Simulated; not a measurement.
Valence configurations of Fr (all share [Rn]). All-electron calculation, Dirac Kohn-Sham, PBE, spin-unpolarised, spherical densities, finite nucleus; open shells fill j = l - 1/2 first; Fermi nuclear charge, rms radius 5.6951 fm. Program: a radial shooting solver on a logarithmic mesh with Libxc functionals. Energies are relative to 7s1; eigenvalues in eV.

| valence | E (eV) | e(5f5/2) | e(6d3/2) | e(7p1/2) | e(7s1/2) |
|---|---|---|---|---|---|
| 7s1 | 0.000 | - | - | - | -2.170 |
| 6d0.5 7s0.5 | 0.943 | - | -0.449 | - | -2.326 |
| 7p1 | 1.439 | - | - | -1.320 | - |
| 6d0.5 7p0.5 | 1.650 | - | -0.728 | -1.169 | - |
| 6d1 | 1.876 | - | -0.601 | - | - |
| 5f1 | 3.115 | -0.432 | - | - | - |

NIST lists [Rn] 7s1 as the ground configuration; this level of theory agrees among the configurations tried. The energies are those of spherical spin-averaged densities, not of single terms.

Cost: 6 timed runs behind this needed 0.14 to 0.17 s of wall time each (median 0.15 s), on one thread (processor not recorded).
